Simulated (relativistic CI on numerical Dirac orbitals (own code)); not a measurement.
# One change at a time: Ts IV

Base calculation: Dirac-Coulomb-Breit CI, KLI orbitals optimised for each configuration, model QED (radiative potential, 1s self-energy scaled to tabulated hydrogen-like ionisation energies up to Z = 110 and extrapolated), valence Slater integrals scaled by 0.85, P86 correlation energy added to each configuration.

Configurations in the expansion (outside the closed core [Rn] 5f14 6d10): 7s²7p², 7s²7p7d, 7s7p³, 7s²7p8s, 7s²7d², 7s²7p7f, 7s²6f², 7s²7p8p, 7s²7p6f, 7p⁴, 7s7p²7d, 7s²7p9s, 7s²7p8d, 7s²7f², 7s²7p9p, 7s²5g². Levels of other configurations are missing.

Variants: (1) no correlation estimate; (2) valence Slater integrals scaled by 0.75; (3) Breit term removed. Shifts of the energy above 7s²7p² ³P0, in cm⁻¹, for the lowest level and the first level of each name with at least 55 % of one term (blank where a level changes its place among those of its configuration and J or its character, or is not in the variant):

```tsv
Level	Base	Δ(1)	Δ(2)	Δ(3)
7s²7p² ³P0	0.0	0.0	0.0	0.0
7s²7p² ³P1	81023.4	-5.5	+713.4	+1202.4
7s²7p² ¹D2	85113.9	-18.4	+313.4	+1212.2
7s²7p8s ³P°0	166306.2	-3537.3	-18.0	+1061.0
7s²7p8s ³P°1	166721.7	-3523.0	-22.1	+1060.5
7s²7p² ³P2	172238.4	-69.9	+1052.3	+2430.9
7s²7p7d ³F°2	180915.9			+1071.5
7s²7p² ¹S0	183259.2	-125.2	-226.3	+2448.7
7s²7p8p ³D1	194055.4	-4386.7	+230.6	+951.7
7s²7p8p ³P0	198814.8	-4332.4	-305.1	+966.9
7s²7p6f ³G3	203944.0	-1778.7	+520.9	+1421.5
7s²7p9s ³P°0	243123.8	-5631.2	-0.2	+1142.8
7s²7p9s ³P°1	243385.0	-5622.9	-26.7	+1143.2
7s²7p8d ³F°2	250209.4	-5450.6	+57.2	+1195.8
7s²7p9p ³D1	255848.2	-6245.0	+44.2	+1094.3
7s²7p9p ³P0	257901.3	-6241.0	-167.9	+1043.4
7s²7p7f ³G3	258321.9	-4903.9	+22.8	+1259.9
7s²7p8s ³P°2	259548.8	-3486.2	+341.9	+2330.0
7s²7p8s ¹P°1	262253.9	-3518.6	+185.9	+2389.7
7s²7p7d ³P°0	273569.1	-2747.4	+672.0	+2152.8
7s²7p7d ³F°4	276782.8	-3363.9	+694.2	+2544.1
7s²7p7d ³P°1	277596.5	-3180.5	+218.1	+2397.1
```

For a near-neutral ion this model can misplace configurations by up to about 10,000 cm⁻¹ (more where the count of f electrons changes) and terms by 10 to 25 % of their spread. Rates follow the energies as ν³ (E1, M1) or ν⁵ (E2), so they and the lifetimes can be off by large factors. The fine structure of a lone outer electron comes out too small, for d and f at times inverted, and misplaced configurations move strength between like terms.

Ionisation energy from the two ground configurations alone: base 42.52 eV; no correlation estimate 41.42 eV; valence Slater integrals scaled by 0.75 42.54 eV; Breit term removed 42.68 eV.

LS names give the leading component of a level, which can be under half, so a name can repeat, a term be missing and a line seem to break the LS rules.

Cost: 4 timed runs behind this needed 2.9 to 3 s of wall time each, on one thread (processor not recorded).
